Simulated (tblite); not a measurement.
Record of a relaxation.

Species: C₅H₁₁BF₂Si.
SMILES with atom numbers: `[CH3:1][SiH2:2][C@@H:3]([B:4]([F:5])[F:6])[CH:7]1[CH2:8][CH2:9]1` (hydrogens: H10, H11, H12 on C1; H13, H14 on Si2; H15 on C3; H16 on C7; H17, H18 on C8; H19, H20 on C9)

Computed with GFN2-xTB (tblite), gas phase: L-BFGS steps from a force-field or distance-geometry start until the largest atomic force falls under 0.01 eV/Å. 4 of its 152 geometries are shown.

Step 0: E = -782.3860 eV, largest atomic force 3.912 eV/Å
```
atom  x, y, z in Å  |  force x, y, z in eV/Å
C1      2.932   -0.390    0.457   -0.751  -0.510   0.667
Si2     1.443   -0.197   -0.711    2.157  -0.978  -1.165
C3      0.001    0.536    0.130   -0.017   2.413   1.070
B4     -0.032    2.086   -0.347   -3.725   0.394  -1.128
F5     -0.855    2.955    0.466    2.288  -1.326  -2.159
F6     -0.129    2.260   -1.790    0.401   0.376   3.450
C7     -1.349    0.002   -0.253   -1.257   0.945   0.407
C8     -1.754   -1.406   -0.070   -0.742  -1.128  -0.120
C9     -2.346   -0.352    0.845   -0.400  -0.236  -0.345
H10     3.833   -0.430   -0.140    0.103  -0.031   0.291
H11     2.966    0.431    1.183    0.284  -0.341  -0.232
H12     2.803   -1.349    1.020    0.405   0.892  -0.408
H13     1.914    0.703   -1.776   -0.031  -0.069  -0.097
H14     1.250   -1.510   -1.306   -0.331  -0.197  -0.097
H15     0.162    0.580    1.224   -0.362  -0.475  -0.300
H16    -1.852    0.556   -1.079    0.668  -0.674   0.366
H17    -1.171   -2.157    0.485    0.105   0.486  -0.872
H18    -2.392   -1.808   -0.914    0.737   0.222   1.317
H19    -1.997   -0.314    1.902   -0.465  -0.106  -1.074
H20    -3.428   -0.185    0.671    0.935   0.343   0.429
```

Step 50: E = -784.0376 eV, largest atomic force 0.215 eV/Å
```
atom  x, y, z in Å  |  force x, y, z in eV/Å
C1      2.771   -0.331    0.427    0.002  -0.039  -0.017
Si2     1.393   -0.160   -0.872    0.057   0.021   0.030
C3     -0.109    0.604    0.088    0.057   0.058   0.047
B4     -0.091    2.135   -0.157    0.046   0.083  -0.041
F5      0.394    3.011    0.717   -0.049  -0.078  -0.194
F6     -0.456    2.672   -1.315   -0.004   0.060   0.171
C7     -1.382   -0.091   -0.346    0.043  -0.001  -0.045
C8     -1.610   -1.500    0.099    0.012  -0.033  -0.017
C9     -2.452   -0.391    0.655   -0.010  -0.047   0.057
H10     3.725   -0.616   -0.007   -0.072   0.022  -0.038
H11     2.921    0.594    0.981   -0.017  -0.067  -0.044
H12     2.497   -1.109    1.139    0.066   0.071   0.029
H13     1.778    0.652   -2.031    0.037   0.027   0.043
H14     0.940   -1.465   -1.366    0.044  -0.028   0.008
H15     0.063    0.396    1.146   -0.056  -0.028   0.047
H16    -1.699    0.173   -1.344   -0.043   0.032  -0.097
H17    -0.857   -1.934    0.739   -0.052  -0.068   0.037
H18    -2.062   -2.198   -0.587   -0.035  -0.053  -0.013
H19    -2.285   -0.100    1.680   -0.001   0.038   0.059
H20    -3.485   -0.332    0.352   -0.025   0.030  -0.023
```

Step 101: E = -784.0811 eV, largest atomic force 0.033 eV/Å
```
atom  x, y, z in Å  |  force x, y, z in eV/Å
C1      2.861   -0.267    0.412    0.011   0.011   0.006
Si2     1.431   -0.181   -0.829   -0.020   0.015   0.021
C3     -0.109    0.547    0.103    0.009   0.002  -0.007
B4     -0.103    2.089   -0.088   -0.004  -0.006   0.012
F5      0.694    2.900    0.595    0.004  -0.024  -0.002
F6     -0.828    2.718   -0.999    0.018   0.009  -0.022
C7     -1.377   -0.131   -0.375    0.011  -0.001   0.003
C8     -1.698   -1.518    0.089   -0.002  -0.002  -0.004
C9     -2.508   -0.355    0.582    0.003   0.009   0.000
H10     3.770   -0.630   -0.055   -0.003   0.008  -0.023
H11     3.074    0.712    0.835    0.009   0.017   0.006
H12     2.629   -0.937    1.235   -0.002   0.002   0.011
H13     1.784    0.637   -1.996    0.000   0.007  -0.003
H14     1.044   -1.520   -1.286   -0.009  -0.022  -0.003
H15     0.044    0.305    1.159   -0.006  -0.016  -0.013
H16    -1.645    0.119   -1.394    0.016   0.013   0.000
H17    -1.020   -1.992    0.782    0.009   0.004   0.005
H18    -2.154   -2.205   -0.607   -0.023  -0.014  -0.003
H19    -2.371   -0.039    1.605   -0.011  -0.011   0.021
H20    -3.521   -0.243    0.228   -0.010   0.000  -0.007
```

Step 151: E = -784.1111 eV, largest atomic force 0.010 eV/Å
```
atom  x, y, z in Å  |  force x, y, z in eV/Å
C1      3.001    0.067    0.234    0.002   0.001  -0.004
Si2     1.402   -0.394   -0.674    0.003   0.001  -0.004
C3     -0.115    0.390    0.239   -0.010   0.001   0.000
B4      0.053    1.932    0.176   -0.004  -0.003  -0.004
F5      0.824    2.609    1.017   -0.002  -0.001   0.004
F6     -0.465    2.690   -0.777    0.000  -0.001   0.001
C7     -1.394   -0.129   -0.386   -0.002   0.001  -0.001
C8     -1.886   -1.506   -0.059    0.003   0.004  -0.001
C9     -2.622   -0.304    0.456   -0.001   0.004  -0.001
H10     3.872   -0.309   -0.294    0.000  -0.004  -0.005
H11     3.106    1.145    0.324    0.000   0.003   0.000
H12     3.024   -0.347    1.238   -0.007   0.001   0.001
H13     1.423    0.078   -2.064    0.006  -0.004   0.005
H14     1.174   -1.844   -0.651    0.005  -0.004  -0.001
H15    -0.057    0.043    1.274    0.004   0.001  -0.002
H16    -1.548    0.219   -1.400    0.006  -0.002   0.006
H17    -1.320   -2.091    0.649    0.002   0.000   0.004
H18    -2.344   -2.095   -0.839    0.001   0.006   0.001
H19    -2.551   -0.078    1.509   -0.003  -0.005  -0.002
H20    -3.583   -0.065    0.026   -0.003   0.001   0.003
```

Q: Summarise the path.

A: The energy falls by 1.7250 eV from step 0 to step 151; nine tenths of that is first reached at step 31. It falls at every step. The largest force goes from 3.912 to 0.010 eV/Å. Among the bonds B4–F6 changes most, from 1.457 to 1.324 Å; the atoms move by 0.740 Å rms after alignment.

What follows is the cost of the whole relaxation. Time: 2.1 s. Hardware: an Arm Neoverse N1 with one thread (shared host).
